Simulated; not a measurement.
The numbers below are computed, except where a source is named.
Polarisability of the californium ion Cf3+, [Rn] 5f9, at imaginary frequency. Code: a radial shooting solver on a logarithmic mesh with Libxc functionals. Model: scalar-relativistic Kohn-Sham, exchange-only LDA, spin-unpolarised, spherical densities, finite nucleus; Fermi nuclear charge, rms radius 5.84 fm (estimated from 0.836 A^(1/3) + 0.57 fm). Response by self-consistent Sternheimer equations with the Hartree and adiabatic exchange-only LDA kernel, the relativistic mass of each level held fixed and spin-orbit coupling left out.

w (hartree)  alpha1(iw) (bohr^3)
0.00266                    7.881
0.0143                     7.878
0.0360                     7.862
0.0697                     7.810
0.118                      7.687
0.186                      7.445
0.280                      7.043
0.413                      6.468
0.605                      5.711
0.892                      4.742
1.35                       3.567
2.12                       2.325
3.59                       1.247
6.94                      0.4924
17.5                      0.1123

Static values: alpha1 = 7.881 bohr^3 (1.168 angstrom^3; uncoupled 17.59). C6 = 56.02, triple-dipole C9 = 295.0 atomic units. One-pole (London) frequency 4 C6 / (3 alpha1^2) = 1.203 hartree, against 1.155 for minus the highest occupied eigenvalue.

The run behind this took 1.9 s on one thread (processor not recorded).
